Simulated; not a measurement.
Consider the formal exchange of groups at the Al–N bond: `[NH2][AlH][SiH3]` + ethane → `C[CH2][AlH][SiH3]` + NH₃.

Gas-phase electronic energies from the program, PBE0-D4/def2-TZVP geometries. CCSD(T)/CBS adds triple-zeta CCSD(T) − MP2 to the extrapolated MP2 energy (def2 sets, frozen cores). This one scheme is used for every species. One conformer a species, not always the lowest.

| species | CCSD(T)/CBS(def2) energy (Eh) |
| --- | --- |
| `[NH2][AlH][SiH3]` | -589.42853 |
| `CC` | -79.71954 |
| `C[CH2][AlH][SiH3]` | -612.59523 |
| NH₃ | -56.50880 |

(1) Work out ΔE.

Largest T1 diagnostic among the species: 0.013.

## Answers

(1) ΔE = (-612.59523) + (-56.50880) − (-589.42853) − (-79.71954) = 0.04404 Eh = +115.6 kJ/mol.

In def2-TZVPP, CCSD(T) changes the Hartree–Fock value by −12.0 kJ/mol (the triples alone add −1.6 kJ/mol) and MP2 changes it by −10.5 kJ/mol. The D4 term adds −5.3 kJ/mol with B3LYP and −3.2 kJ/mol with PBE0; it sums over pairs of atoms, weighted by their polarisabilities, and B3LYP, whose exchange is more repulsive, gets the larger term.

B3LYP here is the variant with VWN-RPA as its local correlation; programs differ in this.

Wall times of runs on species here (4 to 13 atoms): PBE0-D4/def2-TZVPP single point (4 runs), 0.46 to 5.5 s each on 2 to 4 threads; PBE0-D4/def2-TZVP vibrational analysis (3 runs), 7.5 to 72 s each on 2 threads. They ran on various AMD EPYC and Arm Neoverse processors (where recorded). Some hosts were shared with other jobs. The program was a development build.
